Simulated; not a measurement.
The multiplicity was assumed; other spin states weren't computed. def2 core potentials replace the inner electrons of Zr.

**Zr3O6 started as a ring (charge 0, multiplicity 1)**

The numbers are results of r2SCAN-D4/def2-TZVP // PBE-D3(BJ)/def2-SVP, not measurements.

HOMO: -5.96 eV
dipole moment: 11.57 D
LUMO: -3.78 eV
HOMO–LUMO gap: 2.18 eV
total energy: -593.1310 Ha

```xyz
9

Zr     1.6192     0.3364    -0.3087
Zr    -1.1178     1.7786     0.0782
Zr    -1.0203    -1.3373     0.0294
O     -0.1292     0.4208     1.0739
O     -2.1360     0.3869    -0.6740
O      0.8460    -1.4770    -0.7071
O      3.2270     0.5068     0.4387
O      0.4081     2.0001    -0.9999
O     -1.6969    -2.6154     1.0694
```
Charge 0, spin multiplicity 1.
